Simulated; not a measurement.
Reactions of C2H8FNOSi (`CC[Si](N)(O)F`).

Calculated with an electronic-structure code (gas phase, PBE0-D4/def2-TZVP geometries, no zero-point term in ΔE). CCSD(T)/CBS is the MP2 limit (def2-TZVPP, def2-QZVPP) plus CCSD(T) − MP2 in def2-TZVPP, frozen cores. This one scheme is used for every species. DFT in def2-TZVPP. For Br outer-core shells are correlated without core-valence functions, which leaves a few kJ/mol of doubt a bond. Scalar relativity is left out up to krypton. Each species was taken in one conformer, which may not be the lowest.

```csv
reaction,PBE0-D4 (kJ/mol),ωB97X-V (kJ/mol),CCSD/CBS(def2) (kJ/mol),HF/CBS(def2) (kJ/mol),CCSD(T)/CBS(def2) (kJ/mol)
`CC[Si](N)(O)F` + `CC(N)O` → `N[Si](N)(O)F` + `CCC(C)O`,-80,-82,-90,-93,-88
`CC[Si](N)(O)F` + HBr → `N[Si](O)(F)Br` + ethane,-97,-95,-98,-108,-97
`CC[Si](N)(O)F` + HCl → `N[Si](O)(F)Cl` + ethane,-105,-106,-106,-121,-105
`CC[Si](N)(O)F` + `OC(F)(F)[SiH3]` → `CC[SiH](O)F` + `N[SiH2]C(O)(F)F`,22,20,20,18,20
```

Largest T1 diagnostic: 0.013, for `OC(F)(F)[SiH3]`.

Wall-clock times of runs on species here: CCSD(T)/def2-TZVPP single point (12 runs), 0.25 s to 5.4 min each. They ran on 2 to 4 threads of various AMD EPYC, Arm Neoverse and Intel Xeon processors (where recorded), plus one NVIDIA H100 GPU for one of the runs. Some shared hosts and GPUs; development build.
